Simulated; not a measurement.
Calculated with an electronic-structure code (gas phase, PBE0-D4/def2-TZVP geometries, no zero-point term in ΔE). CCSD(T)/CBS is the MP2 limit (def2-TZVPP, def2-QZVPP) plus CCSD(T) − MP2 in def2-TZVPP, frozen cores. This one scheme is used for every species. Functionals use def2-TZVPP. HSE06 is defined as in plane-wave codes. Each species was taken in one conformer, which may not be the lowest.

`CB(N)N` + `BN` → `BNB(C)N` + NH₃  (ligand exchange at a B–N bond)

```json
{"level": "PBE0-D4", "ΔE (kJ/mol)": "14.7"}
{"level": "r2SCAN0-D4", "ΔE (kJ/mol)": "14.5"}
{"level": "HSE06-D4", "ΔE (kJ/mol)": "14.7"}
{"level": "CAM-B3LYP-D4", "ΔE (kJ/mol)": "16.9"}
```

Question: What does CCSD(T)/CBS give? (Best estimate.)

Answer: Computed: +10.5 kJ/mol. The listed levels differ from it by 4.2, 4.0, 4.2, 6.4 kJ/mol.

Largest T1 diagnostic among the species: 0.012.

Leaving LDA and LC-ωPBE aside and taking each functional with its dispersion term where it has one, the values, not all of them listed here, spread over 6.1 kJ/mol, from B97M-V to CAM-B3LYP-D4. The D4 term adds −4.3 kJ/mol with B3LYP and −2.5 kJ/mol with PBE0; it sums over pairs of atoms, weighted by their polarisabilities, and B3LYP, whose exchange is more repulsive, gets the larger term.

B3LYP here is the variant with VWN-RPA as its local correlation; programs differ in this.

CCSD(T)/CBS has its own doubt, a few kJ/mol and more with outer-core shells, so smaller differences from it don't rank the levels.

Wall times of runs on species here (4 to 13 atoms): HSE06-D4/def2-TZVPP single point, 0.65 s on 2 threads; LC-wPBE/def2-TZVPP single point (2 runs), 0.75 to 3.6 s each on 2 to 4 threads; B97M-V/def2-TZVPP single point (4 runs), 1.2 to 11 s each on 2 to 4 threads; PBE0-D4/def2-TZVP vibrational analysis (4 runs), 7.5 s to 2.9 min each on 2 to 4 threads. They ran on AMD EPYC 7R13 or Arm Neoverse V1 (where recorded). Some hosts were shared, and the program was a development build.
